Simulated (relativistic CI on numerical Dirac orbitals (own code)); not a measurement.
**One change at a time: Pa²¹⁺**

Base calculation: Dirac-Coulomb-Breit CI, separate exchange-only KLI orbitals for each configuration, QED by a radiative potential, unscaled Slater integrals.

CI space (outside the closed core [Kr] 4d10 4f14): 5s2 5p6 5d2, 5s2 5p6 5d 5f, 5s2 5p5 5d3, 5s2 5p6 5d 6s, 5s2 5p6 5d 5g, 5s 5p6 5d3, 5s2 5p5 5d2 5f, 5s2 5p6 5d 6p, 5s2 5p6 5f 6s, 5s2 5p6 6s 6p, 5s2 5p6 5f2, 5s2 5p5 5f3, 5s2 5p6 6s2, 5s2 5p5 5f 6s2, 5s2 5p6 5f 6p, 5s2 5p5 5f2 6p. Double excitations out of closed p, d and f shells are left out; levels of such configurations are missing from the list, as are those of other unlisted configurations, and high levels can miss mixing partners.

Variants: (1) only the first configuration; (2) one mean potential for all configurations. Shifts of the energy above 5s2 5p6 5d2 3F_2, in cm⁻¹, for the lowest level and the first level of each name with at least 55 % of one term (blank where a level changes its place among those of its configuration and J or its character, or is not in the variant):

```
             Level    Base   Δ(1)  Δ(2)
  5s2 5p6 5d2 3F_2       0      0     0
  5s2 5p6 5d2 3P_0   38219   +633    -1
  5s2 5p6 5d2 3F_3   72914    -60   -46
  5s2 5p6 5d2 1G_4   96178  +1158   -43
  5s2 5p6 5d2 3P_1   96644  +1317   -39
  5s2 5p6 5d2 3F_4  161246   +854   -88
  5s2 5p6 5d2 1S_0  221905  -2263   -97
 5s2 5p5 5d3 5D°_0  788115         -801
 5s2 5p5 5d3 3P°_1  940193         -762
 5s2 5p5 5d3 3I°_7  948200         -759
5s2 5p6 5d 6s 3D_1  994070         -926
5s2 5p6 5d 6s 3D_2  998037         -896
```

At this charge energies of transitions that change n are usually good to better than 1 %, and those within a shell (Δn = 0) to a few per cent. Terms inside the open d or f shell come out 10 to 20 % too wide with unscaled integrals.

Ionisation energy from the two ground configurations alone: base 517.86 eV. The NIST ASD value (theoretical) is 518 eV.

LS names give the leading component of a level, which can be under half, so a name can repeat, a term be missing and a line seem to break the LS rules.

Timing: 3 timed runs behind this needed 0.15 to 2.9 s of wall time each, on one thread of Arm Neoverse N1. The hosts were shared, so the times are rough.
